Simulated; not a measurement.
The numbers below are computed, except where a source is named.
All-electron atom: Se+ in [Ar] 3d10 4s2 4p3. Level of theory: Dirac Kohn-Sham, PBE, spin-unpolarised, spherical densities, point nucleus; open shells are shared between the two j in proportion to 2j + 1; speed of light set to 205.554 atomic units (1.5 times the physical value, a model run) (a radial shooting solver on a logarithmic mesh with Libxc functionals).

Radial electron density D(r) = 4 pi r^2 rho(r):

| r (bohr) | D(r) (e/bohr) |
|---|---|
| 0.00379 | 4.032 |
| 0.004974 | 6.360 |
| 0.006477 | 9.667 |
| 0.008502 | 14.41 |
| 0.01116 | 20.58 |
| 0.01453 | 27.60 |
| 0.01907 | 34.83 |
| 0.02503 | 40.21 |
| 0.0326 | 41.80 |
| 0.04279 | 39.22 |
| 0.05616 | 35.13 |
| 0.07313 | 34.80 |
| 0.09599 | 41.02 |
| 0.126 | 48.52 |
| 0.1641 | 47.16 |
| 0.2153 | 35.53 |
| 0.2827 | 26.61 |
| 0.3681 | 29.14 |
| 0.4831 | 32.86 |
| 0.6341 | 25.89 |
| 0.8323 | 13.65 |
| 1.084 | 6.266 |
| 1.423 | 3.984 |
| 1.867 | 3.042 |
| 2.431 | 1.731 |
| 3.192 | 0.6019 |
| 4.189 | 0.1216 |
| 5.455 | 0.01349 |
| 7.16 | 0.0005780 |

D(r) has 3 maxima, at r = 0.0316, 0.140, 0.472 bohr, and minima at 0.0654, 0.299 bohr, inside which lie 2.09, 11.01 electrons.

The run behind this took 0.15 s on one thread (processor not recorded).
